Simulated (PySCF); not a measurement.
**At²⁺: ionisation energy**

At²⁺ [Xe] 4f14 5d10 6s2 6p3 (4S) → At³⁺ [Xe] 4f14 5d10 6s2 6p2 (3P), as a difference of total energies. Computed with PySCF 2.14 in ANO-RCC-VTZP, with the spin-free X2C one-electron Hamiltonian (Gaussian nucleus). Correlated levels: valence and next inner shell: [Kr] 4d10 4f14 frozen. The calculations carry no spin-orbit coupling.

```tsv
method	ionisation energy (eV)	difference from reference (eV)
UHF	28.266	+1.686
MP2 (valence and next inner shell)	28.941	+2.361
SCS-MP2 (valence and next inner shell)	28.750	+2.170
CCSD (valence and next inner shell)	28.814	+2.234
CCSD(T) (valence and next inner shell)	28.847	+2.267
```

Reference: 26.58 ± 0.05 eV (semi-empirical (NIST evaluation); NIST Atomic Spectra Database, ionization energies).

Spin-orbit coupling is strong in these open shells (close to jj coupling). The scalar numbers leave it out and a first-order estimate fails, so it can dominate the gap to the real levels.

Errors of the correlated levels include the incompleteness of this basis and the frozen core.
